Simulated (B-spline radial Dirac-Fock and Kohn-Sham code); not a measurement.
Electron momentum distribution of Np⁸³⁺: Compton profiles

System: neptunium as Np⁸³⁺, configuration [He] 2s2 2p6.

These are calculated numbers from a radial atomic solver; the model is the impulse approximation on configuration-average Dirac-Fock orbitals. pz is in atomic units of momentum; subshell profiles are per electron, for a selection of subshells; open shells are spread over both j values by their weights.

```csv
pz,J total,J 2s1/2,J 2p1/2,J 2p3/2
0,0.1494,0.0257,0.0124,0.0147
1.6,0.1490,0.0255,0.0124,0.0147
1.8,0.1489,0.0255,0.0124,0.0147
2,0.1488,0.0254,0.0124,0.0147
2.5,0.1485,0.0253,0.0124,0.0147
3,0.1481,0.0251,0.0124,0.0147
4,0.1471,0.0246,0.0124,0.0147
5,0.1458,0.0240,0.0123,0.0147
7,0.1424,0.0225,0.0123,0.0146
10,0.1353,0.0196,0.0122,0.0144
15,0.1193,0.0140,0.0117,0.0135
20,0.1004,0.00900,0.0108,0.0119
30,0.06423,0.00287,0.00796,0.00773
40,0.03897,0.000960,0.00510,0.00423
60,0.01577,0.000634,0.00178,0.00106
100,0.004245,0.000352,0.000251,8.50e-05
```

J(0) = 0.1494. The 2p3/2 subshell gives the largest part, 39 %.

Mean momentum ⟨p⟩ by subshell (a.u.): 1s1/2 114, 2s1/2 41.1, 2p1/2 53.1, 2p3/2 42.6.
